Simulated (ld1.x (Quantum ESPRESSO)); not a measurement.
Logarithmic derivatives: indium (In), TM

In (Z = 49), norm-conserving Troullier–Martins (Kleinman–Bylander form), made with ld1.x (Quantum ESPRESSO) 7.5 (PW91, non-relativistic). Core [Ar] 3d10 4s2, reference 4p6 4d10 5s1.5 5p1.5. Waves: 5s (bound): rc 2.45 bohr; 4d (bound): rc 1.15 bohr; 4f channel at 0.05 Ry: rc 2.15 bohr; 4p (bound): rc 1.55 bohr. Local part: the p channel. Core correction: none.

Occupied shells without a wave of their own: 5p. They enter only through the test configuration that unscreens the potential.

The phase is arctan(r·u′/u) with u = r·R(r), unwrapped; energies in Ry, scanned from -8 to 5 Ry. A pole is an energy at which the radial function vanishes at the test radius. The pseudo phase is shifted by a multiple of π to meet the all-electron one at the reference energy, and phase errors are pseudo minus all-electron; the curves can meet again beyond the range given. Levels narrower than the energy grid can be missing from the lists of poles. n/a: not evaluated, since a narrow level or a reset projector energy made the automatic matching unsafe.

For each channel, where are the poles, and over which energies does the pseudopotential scatter like the atom?

```json
{"channel": "s", "radius (bohr)": "2.66", "reference energy (Ry)": "-0.60", "poles, all-electron": "1.06", "poles, pseudo": "1.01", "unbroken range about the reference energy with phases within 0.05 rad": "n/a", "phase error 1 Ry above the reference energy (rad)": "n/a"}
{"channel": "p", "radius (bohr)": "2.66", "reference energy (Ry)": "-5.66", "poles, all-electron": "2.13", "poles, pseudo": "1.86", "unbroken range about the reference energy with phases within 0.05 rad": "n/a", "phase error 1 Ry above the reference energy (rad)": "n/a"}
{"channel": "d", "radius (bohr)": "2.66", "reference energy (Ry)": "-1.51", "poles, all-electron": "-1.42, 4.26", "poles, pseudo": "-1.42, 4.10", "unbroken range about the reference energy with phases within 0.05 rad": "below 1.2", "phase error 1 Ry above the reference energy (rad)": "-0.001"}
{"channel": "f", "radius (bohr)": "2.66", "reference energy (Ry)": "0.05", "poles, all-electron": "2.90", "poles, pseudo": "3.01", "unbroken range about the reference energy with phases within 0.05 rad": "below 3.4", "phase error 1 Ry above the reference energy (rad)": "+0.002"}
```

Note: ghost state, extra bound levels that the all-electron valence spectrum of the same l lacks: s at -79.8 eV. A true bound ghost makes a file unfit for plane-wave use.

Phases in the s channel:

```tsv
E (Ry)	all-electron	pseudo
-8.00	1.431	4.569
-7.52	1.424	4.564
-7.04	1.417	4.558
-6.56	1.410	4.550
-6.08	1.403	4.540
-5.60	1.393	1.396
-5.12	1.383	1.383
-4.64	1.370	1.370
-4.16	1.354	1.354
-3.68	1.334	1.334
-3.20	1.307	1.307
-2.72	1.269	1.268
-2.24	1.209	1.208
-1.76	1.099	1.098
-1.28	0.838	0.836
-0.80	-0.030	-0.031
-0.32	-1.054	-1.054
0.16	-1.373	-1.375
0.64	-1.503	-1.508
1.12	-1.579	-1.587
1.60	-1.634	-1.647
2.08	-1.683	-1.706
2.56	-1.734	-1.780
3.04	-1.799	-1.900
3.52	-1.894	-2.200
4.00	-2.071	-3.350
4.48	-2.514	-4.264
4.96	-3.524	-4.500
```

The calculation behind this needed 3.9 s (wall time) on one thread (processor not recorded).
